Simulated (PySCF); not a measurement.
CBr₂ClF, SMILES FC(Cl)(Br)Br. Atoms are numbered in the order given.

```xyz
5

F     -1.6671    -0.5943     0.0000
C     -0.3484    -0.4142     0.0000
Cl     0.4531    -1.9981     0.0000
Br     0.1342     0.5972    -1.6086
Br     0.1342     0.5972     1.6086
```

Geometry: B3LYP-D3(BJ)/def2-SVP.

The numbers are results of ωB97X/def2-TZVP run with PySCF, not measurements.

ESP charges are fitted to the potential on shells at 1.4 to 2.0 van der Waals radii. Atomic charges (e):

```json
[
 {"atom": "F1", "Löwdin": "0.20", "ESP fit": "0.09", "meta-Löwdin": "-0.23", "Mulliken": "-0.11", "IAO": "-0.24"},
 {"atom": "C2", "Löwdin": "-1.15", "ESP fit": "-0.40", "meta-Löwdin": "0.26", "Mulliken": "0.09", "IAO": "0.19"},
 {"atom": "Cl3", "Löwdin": "0.36", "ESP fit": "0.11", "meta-Löwdin": "-0.03", "Mulliken": "-0.01", "IAO": "-0.01"},
 {"atom": "Br4", "Löwdin": "0.29", "ESP fit": "0.10", "meta-Löwdin": "-0.01", "Mulliken": "0.01", "IAO": "0.03"},
 {"atom": "Br5", "Löwdin": "0.29", "ESP fit": "0.10", "meta-Löwdin": "-0.01", "Mulliken": "0.01", "IAO": "0.03"}
]
```

**Question.** Give the Mayer and Wiberg (Löwdin basis) orders of the bonds. (The exact figures need the calculation; the answer reports its results.)

**Answer.** 
```csv
bond,Mayer,Wiberg
F1–C2,1.13,1.84
C2–Cl3,1.18,1.69
C2–Br4,1.13,1.57
C2–Br5,1.13,1.57
```
